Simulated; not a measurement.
The numbers below are computed, except where a source is named.
The mean radii <r> (bohr) of the occupied orbitals of an atom or ion are listed with their occupations. Level of theory: Dirac Kohn-Sham, Wu-Cohen GGA, spin-unpolarised, spherical densities, point nucleus (a radial shooting solver on a logarithmic mesh with Libxc functionals).

orbital  occ.       <r>
1s1/2       2  0.009719
2s1/2       2   0.03996
2p1/2       2   0.03114
2p3/2       4   0.04462
3s1/2       2    0.1062
3p1/2       2   0.09848
3p3/2       4    0.1225
3d3/2       4    0.1044
3d5/2       6    0.1109
4s1/2       2    0.2282
4p1/2       2    0.2243
4p3/2       4    0.2682
4d3/2       4    0.2596
4d5/2       6    0.2711
4f5/2       6    0.2504
4f7/2       8    0.2558
5s1/2       2    0.4518
5p1/2       2    0.4605
5p3/2       4    0.5468
5d3/2       4    0.5785
5d5/2       6    0.6042
6s1/2       2    0.9259
6p1/2       2    0.9927
5f5/2       6    0.7035
5f7/2       8    0.7205
6p3/2       4     1.233
6d3/2       4     1.668
7s1/2       2     2.436
6d5/2       6     1.827

Name the element and its charge. Open shells, if any, are shared by 2j + 1.

Answer. Z = 112, copernicium, charge 0: Cn in [Rn] 5f14 6d10 7s2. The 1s radius gives Z: for a bare nucleus <r> = (2 gamma + 1)/(2Z) with gamma = sqrt(1 - (Z/c)^2), 0.009609 bohr for Z = 112, and screening makes it slightly larger (0.009719 here). The occupations add up to 112, and the charge is Z minus that.

The calculation behind this needed 0.34 s of wall time on one thread (processor not recorded).
